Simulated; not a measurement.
Reactions of `C[O][SnH2][SeH]`.

Gas-phase electronic energies from the program, PBE0-D4/def2-TZVP geometries. CBS: MP2 limit from def2 TZ/QZ plus the TZ coupled-cluster correction, frozen cores. This one scheme is used for every species. Functionals use def2-TZVPP. def2 core potentials past Kr. For Ge, Se, Sn outer-core shells are correlated without core-valence functions, which leaves a few kJ/mol of doubt a bond. Scalar relativity is left out up to krypton. One conformer a species, not always the lowest.

```
                                                                                    reaction  PBE0-D4 (kcal/mol)
                    `C[O][SnH2][SeH]` + `CB[SiH2]Cl` → `C[O][SnH]([CH3])[SeH]` + `B[SiH2]Cl`                 5.4
                                       `C[O][SnH2][SeH]` + `C=N` → `C[O][SnH2][CH]=N` + H₂Se                25.3
                         `C[O][SnH2][SeH]` + `[SeH]C1=NC1` → `[SeH][SnH2][SeH]` + `COC1=NC1`               -17.2
                        `C[O][SnH2][SeH]` + `O[SiH]1CN1` → `O[Si]1([SeH])CN1` + `C[O][SnH3]`                 6.1
        `C[O][SnH2][SeH]` + `C[O][GeH]([F])[Cl]` → `C[O][Ge]([F])([Cl])[SeH]` + `C[O][SnH3]`                 5.2
                                      `C[O][SnH2][SeH]` + `CSSS` → `C[O][SnH2][Se]C` + `SSS`                 4.3
`C[O][SnH2][SeH]` + `[SeH][SiH]([SeH])[SeH]` → `[SeH][Si]([SeH])([SeH])[SeH]` + `C[O][SnH3]`                 4.6
                                   `C[O][SnH2][SeH]` + `CBCl` → `[CH3][SnH2][SeH]` + `COBCl`               -24.1
                  `C[O][SnH2][SeH]` + `F[Si](F)(F)S` → `F[Si](F)(F)[SeH]` + `C[O][SnH2][SH]`                 6.0
                          `C[O][SnH2][SeH]` + `CS[SiH2]S` → `[SH][SnH2][SeH]` + `CO[SiH2]SC`               -18.1
```

(1) Give the CCSD(T)/CBS values in the same order. (Estimate.)

Largest T1 diagnostic: 0.014, for `C[O][SnH2][CH]=N`.

Answers

(1) Computed: 2.3, 25.6, -14.1, 7.9, 6.7, 3.5, 6.3, -23.7, 6.0, -18.1 kcal/mol.

Wall-clock times of runs on species here (3 to 13 atoms): PBE0-D4/def2-TZVPP single point (29 runs), 0.56 to 12 s each on 2 to 4 threads, plus one NVIDIA H100 GPU for 5 of the runs; PBE0-D4/def2-TZVP vibrational analysis (23 runs), 4.5 s to 7.6 min each on 2 to 4 threads, plus one NVIDIA H100 GPU for 2 of the runs. They ran on various AMD EPYC and Arm Neoverse processors (where recorded). Some hosts and some GPUs were shared, so the times are rough. The program was a development build.
